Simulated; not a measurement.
Removal energies from the neptunium ion Np9+, [Hg] 6p4, by Delta-SCF beside the eigenvalue of the level emptied. All-electron calculation, scalar-relativistic Kohn-Sham, PBEsol, spin-polarised, spherical densities, finite nucleus; Fermi nuclear charge, rms radius of each element as measured or else 0.836 A^(1/3) + 0.57 fm. Program: a radial shooting solver on a logarithmic mesh with Libxc functionals. Open shells are filled with parallel spins first.

6p: final configuration [Hg] 6p3; Delta-SCF (eV) 137.60; -eigenvalue (eV) 130.77
6s: final configuration [Xe] 4f14 5d10 6s1 6p4; Delta-SCF (eV) 171.78; -eigenvalue (eV) 163.89
5d: final configuration [Xe] 4f14 5d9 6s2 6p4; Delta-SCF (eV) 244.07; -eigenvalue (eV) 232.46
5p: final configuration [Kr] 4d10 4f14 5s2 5p5 5d10 6s2 6p4; Delta-SCF (eV) 360.14; -eigenvalue (eV) 347.46

Run times: 5 timed runs behind this took 0.28 to 0.3 s of wall time each (median 0.29 s), on one thread (processor not recorded).
